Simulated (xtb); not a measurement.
xtb input (GFN-FF):

```bash
xtb mol.xyz --gfnff --opt tight --chrg 0 --uhf 1
```
mol.xyz:
```
2

Si    -0.00000000    -0.00000000    -1.60880547
Br     0.00000000     0.00000000     0.64352219
```

Output:

```
-----------------------------------------------------------
     |                   =====================                   |
     |                           x T B                           |
     |                   =====================                   |
     |                         S. Grimme                         |
     |          Mulliken Center for Theoretical Chemistry        |
     |                    University of Bonn                     |
      -----------------------------------------------------------

   xtb is free software: you can redistribute it and/or modify it under
   the terms of the GNU Lesser General Public License as published by
   the Free Software Foundation, either version 3 of the License, or
   (at your option) any later version.

   xtb is distributed in the hope that it will be useful,
   but WITHOUT ANY WARRANTY; without even the implied warranty of
   MERCHANTABILITY or FITNESS FOR A PARTICULAR PURPOSE.  See the
   GNU Lesser General Public License for more details.

   Cite this work as:
   * C. Bannwarth, E. Caldeweyher, S. Ehlert, A. Hansen, P. Pracht,
     J. Seibert, S. Spicher, S. Grimme, WIREs Comput. Mol. Sci., 2020, 11,
     e01493. DOI: 10.1002/wcms.1493

   for GFN2-xTB:
   * C. Bannwarth, S. Ehlert and S. Grimme., J. Chem. Theory Comput., 2019,
     15, 1652-1671. DOI: 10.1021/acs.jctc.8b01176
   for GFN1-xTB:
   * S. Grimme, C. Bannwarth, P. Shushkov, J. Chem. Theory Comput., 2017,
     13, 1989-2009. DOI: 10.1021/acs.jctc.7b00118
   for GFN0-xTB:
   * P. Pracht, E. Caldeweyher, S. Ehlert, S. Grimme, ChemRxiv, 2019, preprint.
     DOI: 10.26434/chemrxiv.8326202.v1
   for GFN-FF:
   * S. Spicher and S. Grimme, Angew. Chem. Int. Ed., 2020, 59, 15665-15673.
     DOI: 10.1002/anie.202004239

   for ALPB and GBSA implicit solvation:
   * S. Ehlert, M. Stahn, S. Spicher, S. Grimme, J. Chem. Theory Comput.,
     2021, 17, 4250-4261. DOI: 10.1021/acs.jctc.1c00471

   for ddCOSMO and CPCM-X implicit solvation:
   * M. Stahn, S. Ehlert, S. Grimme, J. Phys. Chem. A,
     2023, XX, XXXX-XXXX. DOI: 10.1021/acs.jpca.3c04382

   for DFT-D4:
   * E. Caldeweyher, C. Bannwarth and S. Grimme, J. Chem. Phys., 2017,
     147, 034112. DOI: 10.1063/1.4993215
   * E. Caldeweyher, S. Ehlert, A. Hansen, H. Neugebauer, S. Spicher,
     C. Bannwarth and S. Grimme, J. Chem. Phys., 2019, 150, 154122.
     DOI: 10.1063/1.5090222
   * E. Caldeweyher, J.-M. Mewes, S. Ehlert and S. Grimme, Phys. Chem. Chem. Phys.
     2020, 22, 8499-8512. DOI: 10.1039/D0CP00502A

   for sTDA-xTB:
   * S. Grimme and C. Bannwarth, J. Chem. Phys., 2016, 145, 054103.
     DOI: 10.1063/1.4959605

   in the mass-spec context:
   * V. Asgeirsson, C. Bauer and S. Grimme, Chem. Sci., 2017, 8, 4879.
[...]

........................................................................
.............................. CYCLE    5 ..............................
........................................................................
     iter. time                 ...        0 min,  0.000 sec
 * total energy  :    -0.0920709 Eh     change       -0.5955330E-07 Eh
   gradient norm :     0.0001268 Eh/α   predicted    -0.8112742E-07 (  36.23%)
   displ. norm   :     0.0003318 α      lambda       -0.2883490E-07
   maximum displ.:     0.0003318 α      in ANC's #1, #1, #1, ...

   *** GEOMETRY OPTIMIZATION CONVERGED AFTER 5 ITERATIONS ***

------------------------------------------------------------------------
 total energy gain   :        -0.0009577 Eh       -0.6010 kcal/mol
 total RMSD          :         0.0516474 a0        0.0273 Å
 total power (kW/mol):        -0.5029038 (step)-1881.4799 (real)
------------------------------------------------------------------------

 ANCopt (total)                0 d,  0 h,  0 min,  0.001 sec
 optimizer setup                ...        0 min,  0.000 sec ( 11.589%)
 model hessian                  ...        0 min,  0.000 sec (  2.351%)
 ANC generation                 ...        0 min,  0.000 sec ( 13.010%)
 coordinate transformation      ...        0 min,  0.000 sec (  2.799%)
 single point calculation       ...        0 min,  0.000 sec ( 16.444%)
 optimization log               ...        0 min,  0.000 sec ( 12.927%)
 hessian update                 ...        0 min,  0.000 sec (  1.252%)
 rational function              ...        0 min,  0.000 sec ( 15.157%)

================
 final structure:
================
2
 xtb: 6.7.1 (edcfbbe)
Si           0.00000000000000        0.00000000000000       -1.58147481710729
Br           0.00000000000000        0.00000000000000        0.61619153710729
Note: The following floating-point exceptions are signalling: IEEE_DIVIDE_BY_ZERO IEEE_UNDERFLOW_FLAG IEEE_DENORMAL
normal termination of xtb

 Bond Distances (Angstroems)
 ---------------------------
Si1-Br2=2.1977       Br2-Si1=2.1977
 Br Si Rav=2.1977 sigma=0.0000  Rmin=2.1977  Rmax=2.1977     1

 selected bond angles (degree)
 --------------------

 selected dihedral angles (degree)
 ---------------------------------

           -------------------------------------------------
          |                Final Singlepoint                |
           -------------------------------------------------
         :::::::::::::::::::::::::::::::::::::::::::::::::::::
         ::                     SUMMARY                     ::
         :::::::::::::::::::::::::::::::::::::::::::::::::::::
         :: total energy              -0.092070901724 Eh    ::
         :: gradient norm              0.000126814146 Eh/a0 ::
         ::.................................................::
         :: bond energy               -0.098642228888 Eh    ::
         :: angle energy               0.000000000000 Eh    ::
         :: torsion energy             0.000000000000 Eh    ::
         :: repulsion energy           0.009738127177 Eh    ::
         :: electrostat energy        -0.002494786125 Eh    ::
         :: dispersion energy         -0.000672013888 Eh    ::
         :: HB energy                  0.000000000000 Eh    ::
         :: XB energy                  0.000000000000 Eh    ::
         :: bonded atm energy          0.000000000000 Eh    ::
         :: external energy            0.000000000000 Eh    ::
         :: add. restraining           0.000000000000 Eh    ::
         :: total charge               0.000000000000 e     ::
         :::::::::::::::::::::::::::::::::::::::::::::::::::::

           -------------------------------------------------
          |                Property Printout                |
           -------------------------------------------------

molecular dipole:
                 x           y           z       tot (Debye)
 q only:        0.000       0.000      -0.407       1.034
           -------------------------------------------------
          |                Geometry Summary                 |
           -------------------------------------------------

      molecular mass/u    :      107.9890265
   center of mass at/Å    :        0.0000000       0.0000000       0.0446283
  moments of inertia/u·Å² :        0.0000000E+00   0.1003673E+03   0.1003673E+03
rotational constants/cm⁻¹ :             Infinity   0.1679595E+00   0.1679595E+00

 * 1 selected distances

     #   Z          #   Z                                           value/Å
     0   0          0   0                                         0.0000000 (max)

 * 0 distinct bonds (by element types)

   Z      Z             #   av. dist./Å        max./Å        min./Å

optimized geometry written to: xtbopt.xyz

           -------------------------------------------------
          | TOTAL ENERGY               -0.092070901724 Eh   |
          | GRADIENT NORM               0.000126814146 Eh/α |
           -------------------------------------------------
########################################################################
[WARNING] Runtime exception occurred
-1- gfnff_setup: Could not read topology file.
########################################################################

------------------------------------------------------------------------
------------------------------------------------------------------------
 total:
 SCF:
 ANC optimizer:
```
